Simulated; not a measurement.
Reactions of CH₇AlO₂Si, SMILES `[OH][AlH][CH2]O[SiH3]`.

Computed with an electronic-structure code on PBE0-D4/def2-TZVP structures; ΔE is electronic, products minus reactants. CCSD(T)/CBS is the MP2 limit (def2-TZVPP, def2-QZVPP) plus CCSD(T) − MP2 in def2-TZVPP, frozen cores. This one scheme is used for every species. Functionals use def2-TZVPP. Elements past krypton have def2 core potentials. For Ge, Te outer-core shells are correlated without core-valence functions, which leaves a few kJ/mol of doubt a bond. Scalar relativity is left out up to krypton. One conformer a species, not always the lowest.

```tsv
reaction	PBE0-D4 (eV)	ωB97M-V (eV)	CCSD(T)/CBS(def2) (eV)
`[OH][AlH][CH2]O[SiH3]` + ethylene → `C=[CH][AlH][OH]` + `CO[SiH3]`	-0.21	-0.22	-0.24
`[OH][AlH][CH2]O[SiH3]` + `BO` → `BOCO[SiH3]` + `[OH][AlH2]`	0.40	0.37	0.38
`[OH][AlH][CH2]O[SiH3]` + `C#CS` → `[OH][AlH][C]#CS` + `CO[SiH3]`	-0.90	-0.89	-0.94
`[OH][AlH][CH2]O[SiH3]` + `CCC(F)CF` → `[OH][AlH][CH2]O[SiH2]F` + `CCC(C)F`	-2.35	-2.43	-2.51
`[OH][AlH][CH2]O[SiH3]` + H–F → `[OH][AlH][CH2]F` + silanol	0.08	0.02	0.09
`[OH][AlH][CH2]O[SiH3]` + `C[SiH]1[CH2][GeH2]1` → `[SiH3][SiH]1[CH2][GeH2]1` + `CO[CH2][AlH][OH]`	1.52	1.72	1.69
`[OH][AlH][CH2]O[SiH3]` + acetylene → `C#[C][AlH][OH]` + `CO[SiH3]`	-0.80	-0.81	-0.85
`[OH][AlH][CH2]O[SiH3]` + H₂Te → `[SiH3]OC[TeH]` + `[OH][AlH2]`	0.24	0.27	0.16
```

Largest T1 diagnostic: 0.014, for `[OH][AlH][C]#CS`.

Wall times of runs on species here (2 to 14 atoms): PBE0-D4/def2-TZVPP single point (22 runs), 0.15 to 12 s each on 2 to 4 threads, plus one NVIDIA H100 GPU for one of the runs; PBE0-D4/def2-TZVP vibrational analysis (17 runs), 1.2 s to 6.6 min each on 2 to 4 threads. They ran on various AMD EPYC, Arm Neoverse and Intel Xeon processors (where recorded). Some hosts and some GPUs were shared with other jobs. The program was a development build.
